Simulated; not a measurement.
The numbers below are computed, except where a source is named.
Species: Ds. Configuration: [Rn] 5f14 6d9 7s1 (a chosen configuration; the ground configuration is not known). Level of theory: scalar-relativistic Kohn-Sham, RPBE, spin-polarised, spherical densities, point nucleus; open shells are filled with parallel spins first (spin-orbit coupling, left out, can overturn this in heavy ions) (a radial shooting solver on a logarithmic mesh with Libxc functionals).

Local quantities along the radius. ELF = 1/(1 + alpha^2) is the electron localisation function; alpha = (tau - tau_W)/tau_unif compares the Pauli kinetic energy density with that of the uniform gas (summed over spins). tau is taken from the large components.

```
   r/bohr * ELF (the largest magnitude, 1, reaches the edge; | marks zero)
 0.001168 |                                                      *
 0.001609 |                                                      *
 0.002198 |                                                      *
 0.003003 |                                                      *
 0.004102 |                                                     *
 0.005604 |                                                   *
 0.007656 |                                           *
  0.01046 |                          *
   0.0144 |                 *
  0.01968 |                           *
  0.02688 |                                       *
  0.03673 |                                      *
  0.05018 |                     *
  0.06855 |                       *
  0.09365 |                                     *
    0.129 |                         *
   0.1762 |                      *
   0.2407 |                                      *
   0.3288 |                     *
   0.4492 |                        *
   0.6137 |                                  *
   0.8384 |                        *
    1.155 |                           *
    1.577 |                           *
    2.155 |                      *
    2.944 |                *
    4.022 |     *
    5.495 |*
    7.507 *
```

On this mesh the ELF has minima near r = 0.014, 0.059, 0.15, 0.39, 0.84 bohr, which separate the shells, and maxima near 0.031 (0.75), 0.094 (0.69), 0.24 (0.70), 0.53 (0.64), 1.3 (0.54).

Self-consistent cycle (total energy in hartree, residual of the potential): 1: -44801.61267, 2e+01; 2: -44806.55995, 1e+01; 3: -44804.08755, 2e+00; 4: -44803.00329, 2e-01; 5: -44803.03062, 1e-02; 6: -44803.03160, 5e-03; 7: -44803.03372, 5e-04; 8: -44803.03380, 9e-05; 9: -44803.03380, 2e-05; 10: -44803.03380, 1e-05; 11: -44803.03380, 2e-06; 12: -44803.03380, 3e-07; 13: -44803.03380, 1e-07; 14: -44803.03380, 9e-09.

Timing: the run behind this took 0.54 s of wall time on one thread (processor not recorded).
